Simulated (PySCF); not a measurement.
Computed data (PySCF 2.14.0 with density-fitted response routines): shielding tensors at PBE0/pcSseg-1 (GIAO), GFN2-xTB geometry. One conformer, averaged over atoms made equivalent by symmetry, fast rotation or ring inversion, relativity neglected, isolated molecule.

Chemical shifts δ = σref − σ; $^{1}$H and $^{13}$C vs TMS, all at this level. Acid and N–H amide carbonyl carbons lie up to 10 ppm further downfield in solution (hydrogen bonding). Shifts are as computed. Against solution values, carbons near 30 ppm lie about +3 ppm off and those near 130 ppm about +5 ppm. Of 1211 compounds with measured shifts, 218 miss one by over three times the rms of a fit or turn the order of signals round; such compounds aren't used in these exercises. OH and NH positions are gas-phase values without hydrogen bonding to other molecules.

(1) Order these molecules by the shift of their most shielded carbon-bound hydrogen, lowest δ first.
A. CC#C[SiH2]/C=C\[Si@@H](Cl)OC
B. O=CNC1=CCC(F)=C1
C. Fc1oncc1C1CC1
D. CC(=O)N[SiH]1CCOCC1
E. CO[SiH3]

(2) Order these molecules by the shift of their most deshielded carbon-bound hydrogen, lowest δ first.
A. O=CNC1=CCC(F)=C1
B. CC#C[SiH2]/C=C\[Si@@H](Cl)OC
C. C1CC(=NC2CCC2)C1
D. CC(=O)N[SiH]1CCOCC1

(3) How many $^{13}$C and $^{1}$H signals does each give (equivalence by symmetry and fast rotation, but not about amide C–N or C=N bonds)? `CO[SiH3]`, `C1CC(=NC2CCC2)C1`, `O=CNC1=CCC(F)=C1`, `CC(=O)N[SiH]1CCOCC1`, `Fc1oncc1C1CC1`, `CC#C[SiH2]/C=C\[Si@@H](Cl)OC`

## Answers

(1) C (0.52 ppm, hydrogen on a three-membered-ring carbon), D (0.91 ppm, hydrogen on an sp3 CH2 bonded to Si), A (2.11 ppm, hydrogen on a propargylic methyl carbon), B (3.32 ppm, hydrogen on an allylic sp3 CH2), E (3.75 ppm, hydrogen on a methyl carbon bonded to O).

(2) C (3.96 ppm, hydrogen on an sp3 CH bonded to N), D (4.50 ppm, hydrogen on an sp3 CH2 bonded to O), B (7.39 ppm, hydrogen on an alkene CH), A (8.38 ppm, hydrogen on an amide carbonyl carbon).

(3) CO[SiH3]: 1 C, 2 H; C1CC(=NC2CCC2)C1: 7 C, 8 H; O=CNC1=CCC(F)=C1: 6 C, 5 H; CC(=O)N[SiH]1CCOCC1: 4 C, 7 H; Fc1oncc1C1CC1: 5 C, 4 H; CC#C[SiH2]/C=C\[Si@@H](Cl)OC: 6 C, 7 H.

Cost: 6 timed runs behind this (PBE0/pcSseg-1 NMR shielding; inputs of 9 to 23 atoms) took 4.3 to 65 s of wall time each (median 50 s), on one thread of various Arm Neoverse and Intel Xeon processors (where recorded). Some hosts were shared with other jobs.
